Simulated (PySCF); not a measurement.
## Polarisability and C₆ of Pu (plutonium, neutral)

[Rn] 5f6 7s2, high-spin 7F determinant. Computed with PySCF 2.14 in ANO-RCC-VTZP (9s8p6d4f2g1h, 120 functions), with the spin-free X2C one-electron Hamiltonian (Gaussian nucleus). Coupled (time-dependent) response in atomic units; α is the mean over directions. The basis has no added diffuse functions, which lowers α and C₆.

| method | mean α (bohr³) | α xx, yy, zz | C₆ (like pair) | S(−4) |
| --- | --- | --- | --- | --- |
| PBE | 150.3 | 153.3, 153.3, 144.4 | 2434 | 9275 |

S(−4) is the Cauchy moment in α(ω) = α(0) + S(−4) ω² + …

Reference α: 132 ± 20 bohr³ (recommended; Schwerdtfeger and Nagle, table of static dipole polarizabilities (2023 update)).

Spin-orbit coupling is absent.

α(iu) at PBE:

```
u (hartree)  α(iu) (bohr³)
          0          150.3
     0.0500          131.0
      0.100          96.54
      0.200          50.20
      0.300          30.44
      0.500          16.27
      0.750          10.34
       1.00          7.583
       1.50          4.801
       2.00          3.368
       3.00          1.944
       5.00         0.9032
```

The components differ because the open shell of this determinant is not spherical; for a pure term their mean is the scalar polarisability.

Spin-orbit coupling, absent here, splits the open shell strongly.

The PySCF run behind this took 34 s of wall time on 2 threads of Arm Neoverse V1. The host was shared with other jobs, which can slow a run. Work shared with other runs, such as the integrals, isn't counted.
